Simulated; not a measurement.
The numbers below are computed, except where a source is named.
Og0.4+, 117.6 electrons, occupied as [Kr] 4d(up 5, down 4.6) 4f14 5s2 5p6 5d10 5f14 6s2 6p6 6d10 7s2 7p6 (fractional occupations, a model configuration).

Code: a radial shooting solver on a logarithmic mesh with Libxc functionals. Model: scalar-relativistic Kohn-Sham, PBE, spin-polarised, spherical densities, point nucleus.

Energy parts (eV):
total: -1482066.98
kinetic: 2154112.37
electron-nucleus: -4126489.83
Hartree: 510995.87
exchange-correlation: -20685.39

Orbitals (lengths in bohr, moments of r in powers of bohr; <r^-3> diverges for s and p1/2; r(max) is where P^2 peaks; r(90%) holds 90 % of the orbital's charge):
[
 {"orbital": "1s up", "occ.": "1", "eigenvalue (eV)": "-226094.7", "r(90%)": "0.0168", "<r^2>": "0.0001118", "<r^-3>": "-", "r(max)": "0.004349"},
 {"orbital": "1s down", "occ.": "1", "eigenvalue (eV)": "-226094.7", "r(90%)": "0.0168", "<r^2>": "0.0001118", "<r^-3>": "-", "r(max)": "0.004349"},
 {"orbital": "2s up", "occ.": "1", "eigenvalue (eV)": "-47450.31", "r(90%)": "0.0583", "<r^2>": "0.001619", "<r^-3>": "-", "r(max)": "0.03019"},
 {"orbital": "2s down", "occ.": "1", "eigenvalue (eV)": "-47449.76", "r(90%)": "0.0583", "<r^2>": "0.001619", "<r^-3>": "-", "r(max)": "0.03019"},
 {"orbital": "2p up", "occ.": "3", "eigenvalue (eV)": "-33549.24", "r(90%)": "0.0640", "<r^2>": "0.001859", "<r^-3>": "151700", "r(max)": "0.02961"},
 {"orbital": "2p down", "occ.": "3", "eigenvalue (eV)": "-33548.68", "r(90%)": "0.0640", "<r^2>": "0.001859", "<r^-3>": "151700", "r(max)": "0.02961"},
 {"orbital": "3s up", "occ.": "1", "eigenvalue (eV)": "-12895.92", "r(90%)": "0.143", "<r^2>": "0.01075", "<r^-3>": "-", "r(max)": "0.08896"},
 {"orbital": "3s down", "occ.": "1", "eigenvalue (eV)": "-12895.57", "r(90%)": "0.143", "<r^2>": "0.01075", "<r^-3>": "-", "r(max)": "0.08896"},
 {"orbital": "3p up", "occ.": "3", "eigenvalue (eV)": "-9227.972", "r(90%)": "0.164", "<r^2>": "0.01390", "<r^-3>": "40930", "r(max)": "0.1006"},
 {"orbital": "3p down", "occ.": "3", "eigenvalue (eV)": "-9227.673", "r(90%)": "0.164", "<r^2>": "0.01390", "<r^-3>": "40930", "r(max)": "0.1006"},
 {"orbital": "3d up", "occ.": "5", "eigenvalue (eV)": "-7362.152", "r(90%)": "0.157", "<r^2>": "0.01203", "<r^-3>": "3267", "r(max)": "0.08394"},
 {"orbital": "3d down", "occ.": "5", "eigenvalue (eV)": "-7361.649", "r(90%)": "0.157", "<r^2>": "0.01203", "<r^-3>": "3267", "r(max)": "0.08395"},
 {"orbital": "4s up", "occ.": "1", "eigenvalue (eV)": "-3813.658", "r(90%)": "0.295", "<r^2>": "0.04805", "<r^-3>": "-", "r(max)": "0.1982"},
 {"orbital": "4s down", "occ.": "1", "eigenvalue (eV)": "-3812.624", "r(90%)": "0.295", "<r^2>": "0.04805", "<r^-3>": "-", "r(max)": "0.1982"},
 {"orbital": "4p up", "occ.": "3", "eigenvalue (eV)": "-2634.237", "r(90%)": "0.343", "<r^2>": "0.06454", "<r^-3>": "12190", "r(max)": "0.2290"},
 {"orbital": "4p down", "occ.": "3", "eigenvalue (eV)": "-2633.182", "r(90%)": "0.343", "<r^2>": "0.06454", "<r^-3>": "12190", "r(max)": "0.2290"},
 {"orbital": "4d up", "occ.": "5", "eigenvalue (eV)": "-1925.872", "r(90%)": "0.362", "<r^2>": "0.06982", "<r^-3>": "924.9", "r(max)": "0.2323"},
 {"orbital": "4d down", "occ.": "4.6", "eigenvalue (eV)": "-1924.823", "r(90%)": "0.362", "<r^2>": "0.06983", "<r^-3>": "924.9", "r(max)": "0.2323"},
 {"orbital": "4f up", "occ.": "7", "eigenvalue (eV)": "-1299.375", "r(90%)": "0.352", "<r^2>": "0.06216", "<r^-3>": "217.0", "r(max)": "0.1947"},
 {"orbital": "4f down", "occ.": "7", "eigenvalue (eV)": "-1298.509", "r(90%)": "0.352", "<r^2>": "0.06216", "<r^-3>": "217.1", "r(max)": "0.1947"},
 {"orbital": "5s up", "occ.": "1", "eigenvalue (eV)": "-1064.917", "r(90%)": "0.566", "<r^2>": "0.1813", "<r^-3>": "-", "r(max)": "0.3924"},
 {"orbital": "5s down", "occ.": "1", "eigenvalue (eV)": "-1064.573", "r(90%)": "0.566", "<r^2>": "0.1814", "<r^-3>": "-", "r(max)": "0.3924"},
 {"orbital": "5p up", "occ.": "3", "eigenvalue (eV)": "-667.0306", "r(90%)": "0.673", "<r^2>": "0.2550", "<r^-3>": "3650", "r(max)": "0.4610"},
 {"orbital": "5p down", "occ.": "3", "eigenvalue (eV)": "-666.8382", "r(90%)": "0.673", "<r^2>": "0.2550", "<r^-3>": "3648", "r(max)": "0.4610"},
 {"orbital": "5d up", "occ.": "5", "eigenvalue (eV)": "-402.4296", "r(90%)": "0.764", "<r^2>": "0.3213", "<r^-3>": "250.0", "r(max)": "0.5048"},
 {"orbital": "5d down", "occ.": "5", "eigenvalue (eV)": "-402.2804", "r(90%)": "0.764", "<r^2>": "0.3214", "<r^-3>": "249.9", "r(max)": "0.5048"},
 {"orbital": "5f up", "occ.": "7", "eigenvalue (eV)": "-164.5704", "r(90%)": "0.900", "<r^2>": "0.4233", "<r^-3>": "46.46", "r(max)": "0.5424"},
 {"orbital": "5f down", "occ.": "7", "eigenvalue (eV)": "-164.4905", "r(90%)": "0.900", "<r^2>": "0.4234", "<r^-3>": "46.45", "r(max)": "0.5425"},
 {"orbital": "6s up", "occ.": "1", "eigenvalue (eV)": "-234.3778", "r(90%)": "1.11", "<r^2>": "0.6969", "<r^-3>": "-", "r(max)": "0.7576"},
 {"orbital": "6s down", "occ.": "1", "eigenvalue (eV)": "-234.2928", "r(90%)": "1.11", "<r^2>": "0.6971", "<r^-3>": "-", "r(max)": "0.7577"},
 {"orbital": "6p up", "occ.": "3", "eigenvalue (eV)": "-118.3325", "r(90%)": "1.40", "<r^2>": "1.101", "<r^-3>": "855.2", "r(max)": "0.9305"},
 {"orbital": "6p down", "occ.": "3", "eigenvalue (eV)": "-118.2871", "r(90%)": "1.40", "<r^2>": "1.101", "<r^-3>": "854.7", "r(max)": "0.9306"},
 {"orbital": "6d up", "occ.": "5", "eigenvalue (eV)": "-41.4047", "r(90%)": "1.86", "<r^2>": "1.859", "<r^-3>": "42.61", "r(max)": "1.137"},
 {"orbital": "6d down", "occ.": "5", "eigenvalue (eV)": "-41.3799", "r(90%)": "1.86", "<r^2>": "1.859", "<r^-3>": "42.59", "r(max)": "1.137"},
 {"orbital": "7s up", "occ.": "1", "eigenvalue (eV)": "-32.9917", "r(90%)": "2.48", "<r^2>": "3.402", "<r^-3>": "-", "r(max)": "1.583"},
 {"orbital": "7s down", "occ.": "1", "eigenvalue (eV)": "-32.9769", "r(90%)": "2.48", "<r^2>": "3.403", "<r^-3>": "-", "r(max)": "1.583"},
 {"orbital": "7p up", "occ.": "3", "eigenvalue (eV)": "-10.4591", "r(90%)": "3.79", "<r^2>": "7.605", "<r^-3>": "103.2", "r(max)": "2.215"},
 {"orbital": "7p down", "occ.": "3", "eigenvalue (eV)": "-10.4544", "r(90%)": "3.80", "<r^2>": "7.608", "<r^-3>": "103.1", "r(max)": "2.215"}
]

The highest occupied level is 7p down at -10.454 eV. Spin moment in Bohr magnetons: 0.4.

Run time: the run behind this took 0.52 s (wall time) on one thread (processor not recorded).
